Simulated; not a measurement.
Results at the PBE0-D4/def2-TZVP geometry: LUMO energy (PBE/def2-TZVPP) -2.45 eV; LUMO energy (ωB97M-V/def2-TZVPP) 0.86 eV; HOMO–LUMO gap (PBE/def2-TZVPP) 2.46 eV.

Each molecule was computed in one conformer, which needn't be the lowest.

Question: Which molecule gave them?
A. `[TeH]C1=CCO1`
B. `CC=C=O`
C. `OC(F)=C=N[SiH3]`
D. `C[SiH](F)N=C=O`

Answer: C. The others give `C[SiH](F)N=C=O`: -0.77, 2.12, 6.58; `CC=C=O`: -1.93, 1.44, 3.43; `[TeH]C1=CCO1`: -1.66, 1.03, 3.62.

Wall times of runs on species here: PBE0-D4/def2-TZVP vibrational analysis (3 runs), 58 s to 2.2 min each. They ran on 2 to 4 threads of Arm Neoverse V2. Shared hosts; development build.
